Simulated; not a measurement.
# Match the barriers

Saddle point of CH₆BF₂N, closed shell (CH₃BF₂ ([CH3][B]([F])[F]) + NH₃ → BNH₂F₂ ([NH2][B]([F])[F]) + CH₄; bonds formed: C2–H5; dative contacts that become bonds: B1–N6; bonds broken: B1–C2, H5–N6), PBE0-D4/def2-TZVP structure:

```xyz
11
angstrom
B 0.6977 -0.3377 -0.0700
C -1.0573 -0.3073 -0.6493
F 1.4529 -0.0357 -1.1566
F 0.8816 -1.5584 0.4941
H -0.4521 0.4963 0.3013
N 0.6491 0.8138 0.9753
H -1.4120 0.5183 -1.2709
H -1.8546 -0.6616 0.0082
H -0.8134 -1.1299 -1.3237
H 1.1611 1.6531 0.7473
H 0.7468 0.5490 1.9443
```

Computed with an electronic-structure code (basis: def2-TZVPP, with def2-QZVPP for the basis limit); correlated methods freeze the cores. Extrapolation: Hartree–Fock as exp(−7.88 √X), correlation as X^−2.97. Four methods, as single points on the PBE0-D4 structures, gave these electronic barriers from the start structure: 148.6, 177.1, 210.1, 244.4 kJ/mol.

The methods were, in alphabetical order, BHLYP-D4, HF, r2SCAN-D4, SPW92. Which gave which? (Judge from chemistry; the calculation decides.)

By the calculation: SPW92 148.6; r2SCAN-D4 177.1; BHLYP-D4 210.1; HF 244.4 kJ/mol. For comparison, CCSD(T) at an estimated basis limit (MP2 extrapolated from triple and quadruple zeta, plus CCSD(T) − MP2 in triple zeta) gives 198.9 kJ/mol.

The T1 diagnostic stays at or below 0.011. The end structure is not quite a true minimum (one mode of 44i cm⁻¹).

The step is the kind of exchange with an N–H group that builds nitride films in atomic layer and chemical vapour deposition.

Labels in which every atom is bracketed show which atoms are joined, not bond orders.

For scale, one of the runs: CCSD(T)/def2-TZVPP, 239 basis functions, launched by `dft run in.yaml --threads 4 --pin off --events-out ev --progress --plain --max-ram 9574MiB`. Time: 4.7 min of wall clock on 4 CPU threads of an AMD EPYC; the host was shared. Peak host memory: 5 GiB.
